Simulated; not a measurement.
C2H6O2Si, SMILES `C=C(O)[SiH2]O`. The species carries charge 0 and has multiplicity 1.

Cartesian coordinates in Å:
```
C -0.1080 1.7165 0.1546
C -0.1381 0.4106 0.4147
O -0.2114 -0.1189 1.6704
Si -0.1130 -0.9036 -0.9238
O 1.1289 -1.9614 -0.7111
H -0.0340 2.0672 -0.8661
H -0.1540 2.4700 0.9384
H -0.2264 0.5916 2.3224
H -1.4215 -1.6124 -0.9009
H 0.1045 -0.2415 -2.2291
H 1.1729 -2.4180 0.1305
```

Q: What are the harmonic wavenumbers in cm⁻¹ at PBE0-D4/def2-TZVP (finite differences of forces, unscaled)? (Estimate.)

A: Computed: 60, 128, 222, 249, 372, 428, 495, 624, 653, 737, 744, 841, 862, 904, 918, 955, 986, 1161, 1353, 1431, 1682, 2209, 2261, 3135, 3249, 3798, 3920.

Q: Is this a minimum?

A: Yes, all 27 modes are real.

Q: Give the ideal-gas thermochemistry at 298.15 K and 1 bar (rigid rotor, harmonic oscillator; point group C1, symmetry number 1).

A: Zero-point energy 205.6 kJ/mol; H(298) − E = 226.5 kJ/mol; entropy 342.4 J/(mol·K), of which translation 165.0, rotation 110.8, vibration 66.6; G(298) − E = 124.5 kJ/mol. Modes under 100 cm⁻¹ are hindered rotations or soft bends, so the harmonic entropy is rough.

Q: And at 400, 500, 600, 800 and 1000 K?

A: 
```json
{"T (K)": "400", "H − E (kJ/mol)": "239.1", "S (J/mol/K)": "378.3", "G − E (kJ/mol)": "87.7"}
{"T (K)": "500", "H − E (kJ/mol)": "253.4", "S (J/mol/K)": "410.3", "G − E (kJ/mol)": "48.3"}
{"T (K)": "600", "H − E (kJ/mol)": "269.4", "S (J/mol/K)": "439.4", "G − E (kJ/mol)": "5.8"}
{"T (K)": "800", "H − E (kJ/mol)": "304.9", "S (J/mol/K)": "490.3", "G − E (kJ/mol)": "-87.3"}
{"T (K)": "1000", "H − E (kJ/mol)": "343.8", "S (J/mol/K)": "533.6", "G − E (kJ/mol)": "-189.8"}
```

Wall-clock times of runs on this molecule (11 atoms): PBE0-D4/def2-TZVP relaxation, 64 s; PBE0-D4/def2-TZVP vibrational analysis, 1.8 min. They ran on 4 threads of Arm Neoverse V2. The hosts were shared, and the program was a development build.
